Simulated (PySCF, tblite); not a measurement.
Isomers of C7H10OSi, one GFN2-xTB conformer each. Single-point energies are computed at PBE0/pcSseg-1 (PySCF, gas phase, no added dispersion term), electronic only.

```
                  SMILES  GFN2-xTB relative energy (kJ/mol)
C#C[C@](C=C)(C=O)C[SiH3]                              397.6
    C1=C[Si]2(C=C1)CCOC2                              294.6
   C=CO/C=C1/C[SiH2]C1=C                              351.0
   C=C1C=C([SiH2]C)C=CO1                              219.3
        CO[SiH2]c1ccccc1                                0.0
```

Conformers: `[CH:1]#[C:2][C@:3]([CH:4]=[CH2:5])([CH:6]=[O:7])[CH2:8][SiH3:9]` with C2–C3–C4–C5 -29°, C2–C3–C6–O7 -147°, C2–C3–C8–Si9 160°; `[CH:1]1=[CH:2][Si:3]2([CH:4]=[CH:5]1)[CH2:6][CH2:7][O:8][CH2:9]2` with C1–C2–Si3–C4 0°, C2–Si3–C4–C5 0°, C2–Si3–C6–C7 135°, Si3–C6–C7–O8 -35°; `[CH2:1]=[CH:2][O:3]/[CH:4]=[C:5]1/[CH2:6][SiH2:7][C:8]1=[CH2:9]` with C1–C2–O3–C4 180°, C2–O3–C4–C5 180°; `[CH2:1]=[C:2]1[CH:3]=[C:4]([SiH2:5][CH3:6])[CH:7]=[CH:8][O:9]1` with C3–C4–Si5–C6 94°; `[CH3:1][O:2][SiH2:3][c:4]1[cH:5][cH:6][cH:7][cH:8][cH:9]1` with C1–O2–Si3–C4 180°, O2–Si3–C4–C5 1°.

Q: What does PBE0/pcSseg-1 give for the same structures?

A: 
```
                  SMILES  PBE0/pcSseg-1 E (Eh)  PBE0/pcSseg-1 (kJ/mol)  GFN2-xTB (kJ/mol)  point group
        CO[SiH2]c1ccccc1            -636.91939                     0.0                0.0      near Cs
    C1=C[Si]2(C=C1)CCOC2            -636.85486                   169.4              294.6           C1
   C=C1C=C([SiH2]C)C=CO1            -636.85006                   182.0              219.3           C1
   C=CO/C=C1/C[SiH2]C1=C            -636.79149                   335.8              351.0           Cs
C#C[C@](C=C)(C=O)C[SiH3]            -636.76855                   396.0              397.6           C1
```

Both levels put the same isomer lowest; measured from each level's own lowest isomer, the values differ by up to 125.2 kJ/mol (C1=C[Si]2(C=C1)CCOC2: 294.6 against 169.4). As drawn, the lowest has an aromatic ring and an Si–O bond, which the highest lacks; the highest has a C=O bond, a C≡C bond and a C=C bond outside aromatic rings, which the lowest lacks.

Q: Which frontier levels, dipoles and rotational constants go with these structures?

A: 
```json
{"SMILES": "CO[SiH2]c1ccccc1", "HOMO (eV, PBE0/pcSseg-1)": "-7.30", "LUMO (eV)": "-0.44", "dipole (D)": "0.75", "A, B, C (MHz)": "3843, 750.4, 634.8"}
{"SMILES": "C1=C[Si]2(C=C1)CCOC2", "HOMO (eV, PBE0/pcSseg-1)": "-6.72", "LUMO (eV)": "-1.66", "dipole (D)": "1.36", "A, B, C (MHz)": "3329, 926.4, 908.6"}
{"SMILES": "C=C1C=C([SiH2]C)C=CO1", "HOMO (eV, PBE0/pcSseg-1)": "-5.57", "LUMO (eV)": "-1.37", "dipole (D)": "1.53", "A, B, C (MHz)": "2803, 814.9, 697.4"}
{"SMILES": "C=CO/C=C1/C[SiH2]C1=C", "HOMO (eV, PBE0/pcSseg-1)": "-5.91", "LUMO (eV)": "-1.09", "dipole (D)": "1.38", "A, B, C (MHz)": "3816, 665.7, 572.6"}
{"SMILES": "C#C[C@](C=C)(C=O)C[SiH3]", "HOMO (eV, PBE0/pcSseg-1)": "-7.59", "LUMO (eV)": "-1.42", "dipole (D)": "3.07", "A, B, C (MHz)": "2068, 985.4, 915.6"}
```

Q: What happens when harmonic zero-point energies from GFN2-xTB frequencies are added?

A: 
| SMILES | ZPE (kJ/mol) | electronic (kJ/mol) | with ZPE (kJ/mol) |
| --- | --- | --- | --- |
| CO[SiH2]c1ccccc1 | 381.9 | 0.0 | 0.0 |
| C1=C[Si]2(C=C1)CCOC2 | 396.1 | 169.4 | 183.6 |
| C=C1C=C([SiH2]C)C=CO1 | 375.3 | 182.0 | 175.4 |
| C=CO/C=C1/C[SiH2]C1=C | 371.9 | 335.8 | 325.8 |
| C#C[C@](C=C)(C=O)C[SiH3] | 362.8 | 396.0 | 376.9 |

The zero-point energies span 33.3 kJ/mol. The lowest isomer stays, but the order above it changes.

Wall time of the runs with 19 atoms in the input: PBE0/pcSseg-1 NMR shielding in PySCF (5 runs), 74 to 91 s each. They ran on one thread of Arm Neoverse N1. The hosts were shared, so the times are rough.
